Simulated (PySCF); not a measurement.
Species: C7H12.
SMILES: `C=C1CC(CC)C1`

Vertical excitations from PySCF (density fitting, frozen core in the response, grid level 2 and gas phase unless stated; continuum runs use non-equilibrium linear response for the excitations) on a GFN2-xTB geometry. Reference run:

```tsv
settings	S1, eV (f)	S2, eV (f)	S3, eV (f)	S4, eV (f)	S5, eV (f)	S6, eV (f)	T1, eV (Tamm–Dancoff)	mean α (au)
PBE0/6-31G*, TDA, 12 singlets	7.57 (0.001)	7.61 (0.376)	7.71 (0.013)	8.14 (0.001)	8.55 (0.029)	8.91 (0.079)	4.24	70.4
```

**Question.** What do these settings give: PBE0/cc-pVDZ, TDA, 25 singlets?

**Answer.** 
```
                      settings    S1, eV (f)    S2, eV (f)    S3, eV (f)    S4, eV (f)    S5, eV (f)    S6, eV (f)  T1, eV (Tamm–Dancoff)  mean α (au)
PBE0/cc-pVDZ, TDA, 25 singlets  7.33 (0.313)  7.42 (0.001)  7.59 (0.004)  7.86 (0.055)  8.00 (0.001)  8.18 (0.008)                   4.24         74.6
```

S1 moves by -0.24 eV. States are counted by energy in each run and needn't keep their character from row to row.

All basis functions are spherical, in the Pople sets too.

**Question.** Give the leading configurations of S1 (H = HOMO, L = LUMO) and the HOMO–LUMO gap of each run.

**Answer.** 
```json
{"settings": "PBE0/6-31G*, TDA, 12 singlets", "S1 configurations (weight)": "H−1→L 0.83, H−3→L 0.14", "S1 (eV)": "7.57", "orbital gap (eV)": "7.52", "S1 − gap (eV)": "+0.05"}
{"settings": "PBE0/cc-pVDZ, TDA, 25 singlets", "S1 configurations (weight)": "H→L 0.83", "S1 (eV)": "7.33", "orbital gap (eV)": "7.41", "S1 − gap (eV)": "-0.08"}
```

Shape of the structure used: `[CH2:1]=[C:2]1[CH2:3][CH:4]([CH2:5][CH3:6])[CH2:7]1`: C3–C4–C5–C6 73°.

One conformer stands for the species.

Run times: of two timed runs behind this (inputs of 19 atoms), the shorter needed 62 s of wall time and the longer 1.7 min, on one thread of Intel Xeon at 2.5 GHz. The hosts were shared, so the times are rough.
